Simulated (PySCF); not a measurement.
## A ladder of Hamiltonians for Es⁸¹⁺ (einsteinium, charge +81)

Occupied: 1s1/2, 2s1/2, 2p1/2, 2p3/2, 3s1/2, 3p1/2, 3p3/2. Hartree-Fock calculated with PySCF 2.14 in an uncontracted even-tempered set (19 s from 15 bohr⁻², ratio 2.3; 17 p from 18 bohr⁻², ratio 2.3), Gaussian nucleus throughout. NR is non-relativistic, sf-X2C the spin-free one-electron X2C Hamiltonian, X2C adds the bare one-electron spin-orbit term, X2C-SNSO screens it by Boettger's factors, DC is four-component Dirac-Coulomb, and the Gaunt term is added at first order (total energies over the DC spinors, levels after relaxing the spinors in that mean field). QED terms are absent. Levels marked empty are virtual spinors of this ion; the basis has s and p functions only, so 3d, which can lie below the n = 4 levels, is absent.

```
Hamiltonian  E (hartree)  E − E(DC) (hartree)  CPU seconds
         NR  -22231.7490            3239.6379         0.68
     sf-X2C  -25314.1821             157.2048          0.5
        X2C  -25457.2485              14.1384          0.5
   X2C-SNSO  -25450.5253              20.8616         0.49
         DC  -25471.3869               0.0000           35
   DC+Gaunt  -25425.8186              45.5683           60
```

```
   level (eV)         NR     sf-X2C        X2C   X2C-SNSO         DC   DC+Gaunt
        1s1/2  -124937.1  -146826.7  -146702.5  -146708.3  -146969.2  -146286.0
        2s1/2   -27858.5   -34260.3   -34223.3   -34225.0   -34270.8   -34184.6
        2p1/2   -27280.9   -29150.1   -33493.2   -33370.3   -33414.2   -33275.8
        2p3/2   -27280.9   -29150.1   -27716.9   -27743.5   -27772.4   -27691.6
        3s1/2   -11476.7   -13446.6   -13435.8   -13436.3   -13447.7   -13426.0
        3p1/2   -11224.4   -11969.9   -13119.5   -13087.8   -13099.7   -13065.1
        3p3/2   -11224.4   -11969.9   -11575.7   -11583.1   -11590.0   -11569.0
4s1/2 (empty)    -6095.4    -6894.2    -6891.4    -6891.5    -6895.6    -6887.0
4p1/2 (empty)    -5993.5    -6330.9    -6767.3    -6755.4    -6760.0    -6746.8
4p3/2 (empty)    -5993.5    -6330.9    -6179.5    -6182.3    -6184.7    -6176.6
```

```tsv
interval (eV)	sf-X2C	X2C	X2C-SNSO	DC	DC+Gaunt
2p3/2 − 2p1/2	-2.042e-09	5776	5627	5642	5584
3p3/2 − 3p1/2	-4.179e-09	1544	1505	1510	1496
4p3/2 − 4p1/2	-3.389e-09	587.9	573.1	575.3	570.2
```

Weight of the small component: 1s1/2 0.151, 2s1/2 0.0368, 2p1/2 0.0368, 2p3/2 0.0304, 3s1/2 0.0141, 3p1/2 0.0140, 3p3/2 0.0123, 4s1/2 0.00705, 4p1/2 0.00700, 4p3/2 0.00630.

Koopmans' value for the highest occupied level at DC+Gaunt: 11569.0 eV, against an ionisation energy of 11570 ± 160 eV (theoretical estimate listed by NIST; NIST Atomic Spectra Database, ionization energies); the former lacks relaxation, correlation, QED and recoil.

The whole ladder took 110 s of wall time on 1 thread of Intel(R) Xeon(R) Platinum 8259CL CPU @ 2.50GHz (shared host), launched as `OMP_NUM_THREADS=1 python relrun2.py TASK.json OUT` (a driver that calls PySCF for each Hamiltonian).
